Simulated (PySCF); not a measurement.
## A single-point calculation

Sm(ox) (singlet in the valence; each metal's 4f electrons, 6 of them, lie in its core potential, out of spins and levels). PySCF 2.14.0, RKS PBE0, Sm lcecp-0-SVP with ECP52, O def2-SVP, C def2-SVP; non-relativistic Hamiltonian with scalar-relativistic core potentials where named; density fitting; no spin-orbit coupling. The geometry is an unrelaxed template.

```python
mol = gto.M(atom='''
Sm     0.00000     0.00000     0.00000
O      1.33000     0.00000     2.30070
O     -1.33000     0.00000     2.30070
C      0.78000     0.00000     3.45070
C     -0.78000     0.00000     3.45070
O      1.35000     0.00000     4.55070
O     -1.35000     0.00000     4.55070''',
    basis={'Sm': 'lcecp-0-SVP', 'O': 'def2-SVP', 'C': 'def2-SVP'},
    ecp={'Sm': 'lcecp-0-SVP'},
    charge=0, spin=0)
mf = dft.RKS(mol, xc='PBE0')
mf.grids.atom_grid = (50, 194)  # f atoms: unpruned, at least (60, 302)
mf = mf.density_fit()  # fitting sets: Sm AutoAux, O def2-universal-JKFIT, C def2-universal-JKFIT
mf.conv_tol = 1e-08; mf.max_cycle = 55
mf.kernel(dm0)  # dm0: free metal ions and neutral atoms
```

Run from Python with OMP_NUM_THREADS=2; the lines above give its settings. Where DIIS fails, smearing, a level shift and second-order steps follow.
It took 7.3 s on 2 threads of Arm Neoverse V1, on a shared host, peak memory 0.59 GiB.

The 4f levels lie in the core potential and are missing. The gap is small, and the closed shell wasn't tested for a lower spin-broken solution.

Problem. What are the Mulliken charges and spins?

Solution. 
```csv
atom,charge (e),spin (e)
Sm1,1.157,0.000
O2,-0.470,0.000
O3,-0.470,0.000
C4,0.183,0.000
C5,0.183,0.000
O6,-0.291,0.000
O7,-0.291,0.000
```
The spin of the 4f electrons in the core isn't counted.

An lcecp potential fixes the number of 4f electrons, so in runs with it no electron can move into or out of that shell.
